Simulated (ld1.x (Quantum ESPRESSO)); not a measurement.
## Logarithmic derivatives: iridium, TM

```json
{"Element": "Ir (Z = 77)", "Generator": "ld1.x (Quantum ESPRESSO) 7.5", "Type": "norm-conserving Troullier–Martins (Kleinman–Bylander form)", "Functional": "PBE", "Relativity": "fully relativistic", "Frozen core": "[Xe] 4f14", "Valence charge": "9", "Reference configuration": "5d7 6s2 6p0", "Partial waves": "6s (bound): rc 1.95 bohr; 6p (bound, empty): rc 3.45 bohr; 5d (bound): rc 1.35 bohr", "Local potential": "all-electron potential smoothed inside 1.30 bohr (lloc = -1)", "Core correction": "a·sin(br)/r model core inside 0.70 bohr"}
```

Open shells are filled in proportion to 2j + 1 (rel_dist='average').

The phase is arctan(r·u′/u) with u = r·R(r), unwrapped; energies in Ry, scanned from -3 to 5 Ry. A pole is an energy at which the radial function vanishes at the test radius. The pseudo phase is shifted by a multiple of π to meet the all-electron one at the reference energy, and phase errors are pseudo minus all-electron; the curves can meet again beyond the range given. Levels narrower than the energy grid can be missing from the lists of poles.

Question: For each channel, where are the poles, and over which energies does the pseudopotential scatter like the atom?

Answer:

```csv
channel,radius (bohr),reference energy (Ry),"poles, all-electron","poles, pseudo",unbroken range about the reference energy with phases within 0.05 rad,phase error 1 Ry above the reference energy (rad)
s,3.76,-0.47,"-0.08, 3.65","-0.08, 1.61, 4.40",below 0.7,-0.025
p1/2,3.76,-0.12,"0.61, 4.50","0.60, 3.43",below 1.4,-0.010
p3/2,3.76,-0.08,"0.86, 4.95","0.82, 3.25",below 1.4,-0.015
d3/2,3.76,-0.58,"-0.53, 2.27","-0.53, 2.26",below 3.9,-0.001
d5/2,3.76,-0.49,"-0.43, 2.35","-0.43, 2.33",below 4.0,-0.001
```

Note: ghost states, extra bound levels that the all-electron valence spectrum of the same l lacks: s at -185.7 eV, p3/2 at -99.7 eV, p1/2 at -86.3 eV. A true bound ghost makes a file unfit for plane-wave use.

Phases in the p3/2 channel:

```
E (Ry)  all-electron  pseudo
 -3.00         1.410   1.409
 -2.76         1.402   1.402
 -2.52         1.393   1.393
 -2.28         1.383   1.382
 -2.04         1.370   1.369
 -1.80         1.354   1.354
 -1.56         1.334   1.334
 -1.32         1.308   1.307
 -1.08         1.271   1.270
 -0.84         1.213   1.212
 -0.60         1.111   1.109
 -0.36         0.880   0.879
 -0.12         0.142   0.142
  0.12        -0.958  -0.961
  0.36        -1.336  -1.341
  0.60        -1.483  -1.492
  0.84        -1.566  -1.578
  1.08        -1.624  -1.645
  1.32        -1.676  -1.712
  1.56        -1.729  -1.802
  1.80        -1.796  -1.980
  2.04        -1.897  -2.638
  2.28        -2.091  -4.088
  2.52        -2.607  -4.466
  2.76        -3.673  -4.593
  3.00        -4.222  -4.662
  3.24        -4.422  -4.711
  3.48        -4.520  -4.752
  3.72        -4.578  -4.794
  3.96        -4.619  -4.844
  4.20        -4.648  -4.916
  4.44        -4.672  -5.048
  4.68        -4.693  -5.409
  4.92        -4.711  -6.639
```

Timing: the calculation behind this needed 2.9 s (wall time) on one thread (processor not recorded).
